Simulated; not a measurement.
The gradient vanishes at this geometry of SiCl2 (point group D∞h).

```xyz
3

Si     0.0000     0.0000     0.0000
Cl     0.0000     0.0000     2.1854
Cl     0.0000     0.0000    -2.1854
```
Charge 0, spin multiplicity 1.

Task: Minimum or saddle, according to frozen-core CCSD(T)/def2-TZVP, restricted?

Result: Saddle of order 2, 234i, 234i cm⁻¹. Modes (cm⁻¹): 234i, 234i, 308, 434. The lowest imaginary mode moves mainly Si1. Stepping along it and relaxing lowers the energy by 43.9 kcal/mol: the bonds are kept, in a shape that is bent, 102° (that point against this one: Cl–Si 2.08 against 2.19 Å; sorted bond angles differing by up to 78°), and the point group is then C2v (minimum). The log notes that the restricted HF determinant, a minimum among restricted ones, is lowered by spin polarisation, as is common in HF with low-lying triplets, stretched bonds or diradicals.
